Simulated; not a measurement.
Calculated with an electronic-structure code (gas phase, PBE0-D4/def2-TZVP geometries, no zero-point term in ΔE). CBS: MP2 limit from def2 TZ/QZ plus the TZ coupled-cluster correction, frozen cores. DFT in def2-TZVPP. B3LYP here is the variant with VWN-RPA as its local correlation; programs differ in this. One conformer a species, not always the lowest.

Reaction (cleavage of the B–Al bond): `[BH2][Al]([CH3])[CH2]C` + `CS[SiH2]O` → `BO[SiH2]SC` + `C[CH2][AlH][CH3]`

`[BH2][Al]([CH3])[CH2]C`:

```xyz
15

B    -1.678   -1.592   -0.178
Al   -0.476    0.028    0.495
C    -0.923    0.984    2.152
C     1.121    0.582   -0.519
C     1.469   -0.219   -1.772
H    -2.610   -1.458   -0.927
H    -1.494   -2.733    0.152
H    -0.394    1.937    2.241
H    -1.996    1.180    2.245
H    -0.645    0.376    3.022
H     0.988    1.644   -0.772
H     1.967    0.579    0.182
H     0.657   -0.193   -2.506
H     2.366    0.157   -2.274
H     1.650   -1.272   -1.541
```

`CS[SiH2]O`:

```xyz
10

C    -0.067    0.716    1.551
S    -0.112   -1.012    0.989
Si    0.413   -0.741   -1.046
O    -0.687    0.138   -1.899
H    -0.776    1.327    0.994
H     0.937    1.129    1.452
H    -0.348    0.715    2.604
H     0.562   -2.124   -1.567
H     1.664    0.042   -1.170
H    -1.588   -0.191   -1.908
```

`BO[SiH2]SC`:

Z-matrix (Å, degrees):
```
Si
O 1 1.660
S 1 2.108 2 112.1
H 1 1.478 2 107.6 3 117.0
H 1 1.486 2 107.5 3 -121.1
B 2 1.347 1 130.7 3 99.3
C 3 1.818 1 99.4 2 -69.4
H 6 1.205 2 120.0 1 1.7
H 6 1.198 2 118.2 1 -178.1
H 7 1.090 3 111.1 1 69.2
H 7 1.090 3 111.1 1 -53.7
H 7 1.089 3 106.7 1 -172.4
```

`C[CH2][AlH][CH3]`:

Cartesian coordinates in Å:
```
C -0.996 -1.388 0.543
C -0.118 -0.394 1.302
Al 0.790 0.981 0.237
C 0.606 1.098 -1.706
H -1.801 -0.884 0.000
H -0.421 -1.949 -0.200
H -1.465 -2.121 1.207
H -0.707 0.124 2.072
H 0.653 -0.927 1.875
H 1.715 2.041 0.991
H -0.056 0.337 -2.126
H 1.582 1.000 -2.194
H 0.219 2.080 -2.001
```

| level | ΔE (kcal/mol) | difference from CCSD(T)/CBS |
| --- | --- | --- |
| PBE-D4 | -38.1 | 1.6 |
| r2SCAN-D4 | -40.0 | -0.3 |
| PBE0-D4 | -38.6 | 1.1 |
| B3LYP-D4 | -41.4 | -1.7 |
| ωB97X-V | -40.1 | -0.4 |
| ωB97M-V | -41.2 | -1.5 |
| B2PLYP | -41.3 | -1.6 |
| PBE | -37.6 | 2.1 |
| r2SCAN | -39.9 | -0.2 |
| PBE0 | -38.2 | 1.5 |
| B3LYP | -40.6 | -0.9 |
| HF/def2-TZVPP | -42.1 | -2.4 |
| MP2/def2-TZVPP | -41.7 | -2.0 |
| SCS-MP2/def2-TZVPP | -41.6 | -1.9 |
| CCSD/def2-TZVPP | -39.9 | -0.2 |
| CCSD(T)/def2-TZVPP | -40.1 | -0.4 |
| HF/def2-QZVPP | -42.4 | -2.7 |
| MP2/def2-QZVPP | -41.6 | -1.9 |
| SCS-MP2/def2-QZVPP | -41.5 | -1.8 |
| HF/CBS(def2) | -42.4 | -2.7 |
| MP2/CBS(def2) | -41.3 | -1.6 |
| CCSD/CBS(def2) | -39.6 | 0.1 |
| CCSD(T)/CBS | -39.7 | 0 |

Largest T1 diagnostic among the species: 0.012.

The D4 term adds −0.7 kcal/mol with B3LYP and −0.4 kcal/mol with PBE0; it sums over pairs of atoms, weighted by their polarisabilities, and B3LYP, whose exchange is more repulsive, gets the larger term.

CCSD(T)/CBS has its own doubt, a few kJ/mol and more with outer-core shells, so smaller differences from it don't rank the levels.

Wall times of runs on species here (10 to 15 atoms): PBE-D4/def2-TZVPP single point (4 runs), 2 to 4.7 s each; B3LYP-D4/def2-TZVPP single point (4 runs), 3.2 to 9.5 s each; B97M-V/def2-TZVPP single point (2 runs), 5.5 to 14 s each; wB97M-V/def2-TZVPP single point (4 runs), 7.5 to 21 s each; PBE0-D4/def2-TZVP relaxation (4 runs), 31 to 66 s each; CCSD(T)/def2-TZVPP single point (4 runs), 52 s to 16 min each. They ran on 2 to 4 threads of various Arm Neoverse and Intel Xeon processors. The hosts were shared, so the times are rough. The program was a development build.
